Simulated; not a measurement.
Reactions of C$_{3}$H$_{9}$BSi (`BC(=C)C[SiH3]`).

Isolated molecules relaxed with PBE0-D4/def2-TZVP; ΔE leaves out vibrations. CCSD(T)/CBS is the MP2 limit (def2-TZVPP, def2-QZVPP) plus CCSD(T) − MP2 in def2-TZVPP, frozen cores. This one scheme is used for every species, atoms too. No spin–orbit coupling; open shells (•) take unrestricted orbitals. Spin–orbit coupling would lower the free atoms: a little for B, C, Si. Bonds to Ga are less sure, by a few kJ/mol each and by 10 to 20 or more in all where they break to atoms, as the def2 sets lack core-valence functions. Scalar relativity is left out up to krypton. One conformer a species, not always the lowest.

Q: Order these by ΔE at CCSD(T)/CBS, lowest first. (Estimate.)
A. `BC(=C)C[SiH3]` + `C1[SiH2][SiH2]1` → `[SiH3]CC1[SiH2][SiH2]1` + `BC=C`
B. `BC(=C)C[SiH3]` + `CB[SiH2]S` → `BS[SiH2]BC` + `C=CC[SiH3]`
C. `BC(=C)C[SiH3]` + `[NH2][Al]([OH])[SH]` → `[NH2][Al]([SH])[O][SiH3]` + `BC(=C)C`
D. `BC(=C)C[SiH3]` + `CCO[SiH3]` → `BC(C)O[SiH3]` + `C=CC[SiH3]`
E. `BC(=C)C[SiH3]` → B• + 3 C• + 9 H• + Si•
F. `BC(=C)C[SiH3]` + `CCS` → `CCS[SiH3]` + `BC(=C)C`
G. `BC(=C)C[SiH3]` + `[GaH3]` → `[SiH3][GaH2]` + `BC(=C)C`
H. `BC(=C)C[SiH3]` → `BC(=C)C` + `[SiH2]`

A: C (-1.20 eV), B (-0.73 eV), F (-0.61 eV), G (-0.24 eV), A (+0.20 eV), D (+0.35 eV), H (+2.41 eV), E (+53.88 eV).

Largest T1 diagnostic: 0.014, for `[SiH2]`.

Wall times of runs on species here (3 to 15 atoms): PBE0-D4/def2-TZVPP single point (17 runs), 0.25 to 7.5 s each on 2 to 4 threads, plus one NVIDIA H100 GPU for one of the runs; PBE0-D4/def2-TZVP vibrational analysis (15 runs), 0.9 s to 6.6 min each on 2 to 4 threads. They ran on various AMD EPYC, Arm Neoverse and Intel Xeon processors (where recorded). Some hosts and some GPUs were shared, so the times are rough. The program was a development build.
